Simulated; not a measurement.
Reaction: SiH3I (SMILES [SiH3]I) → SiH2I (SMILES [SiH2]I, doublet) + H (doublet) (the H-Si bond breaks)
Each species at its own B3LYP-D3(BJ)/def2-TZVP minimum.

Property: bond dissociation energy (electronic), in kcal/mol. Open shells are spin-unrestricted; no spin-orbit coupling. Correlated methods leave the cores frozen (noble-gas shells, and filled d and f shells in the p block). Past Kr the def2 sets carry scalar-relativistic core potentials. CBS(X,Y): correlation extrapolated as X^-3, Hartree-Fock from the larger set. A bracket is a step between two methods taken in the basis named. For partners of very few electrons the exact lower level stands in for a higher one. Spin-orbit terms are left out; they are large where a free iodine atom forms, but here iodine stays bonded on both sides and they largely cancel.

CCSD(T)/CBS(def2-TZVPP,def2-QZVPP) + [CCSDT(Q) - CCSD(T)]/def2-TZVPP + [CCSDTQ - CCSDT(Q)]/def2-SVP gives 94.6 kcal/mol.

Q: How far off this value is PBE/def2-TZVPD, in which direction, and how far these levels: r2SCAN/def2-TZVPD, wB97M-V/def2-TZVPD, CCSD(T)/CBS(def2-TZVPP,def2-QZVPP)?

A: PBE gives 87.7 kcal/mol, 6.9 kcal/mol below it. Differences of the others: r2SCAN/def2-TZVPD -5.3; wB97M-V/def2-TZVPD 0.1; CCSD(T)/CBS(def2-TZVPP,def2-QZVPP) 0.1 kcal/mol.
